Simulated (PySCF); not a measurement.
Gas-phase reaction: 2 In(CH3)2NH2 + C4H8 (1-butene) ⇌ 2 In(CH3)3 + CH3CN + NH3

Energies from PySCF, thermal terms from the rigid-rotor harmonic-oscillator model, ideal gas at 1 bar. † marks an energy on the PBE0/def2-TZVP geometry and frequencies. MP2 freezes the core. All species are closed-shell singlets. In: scalar-relativistic def2 core potential, no spin-orbit coupling. In(CH3)2NH2: computed as isolated molecules; such fragments, hydroxides, amides, oligomers or adducts are transient or little studied in the gas. MP2 isn't extrapolated to the basis-set limit.

MP2/def2-TZVPP† gives ΔH°(298 K) = 52 kJ.

What do ωB97X-V/def2-TZVP†, HF/def2-TZVP†, BLYP/def2-TZVP† give?

ωB97X-V/def2-TZVP†: 70 kJ; HF/def2-TZVP†: 35 kJ; BLYP/def2-TZVP†: 35 kJ. For scale, ΔH°(298 K) is 52 kJ at this level, 63 kJ at ωB97M-V/def2-TZVP†, and runs from 35 to 124 kJ over the 15 levels computed.
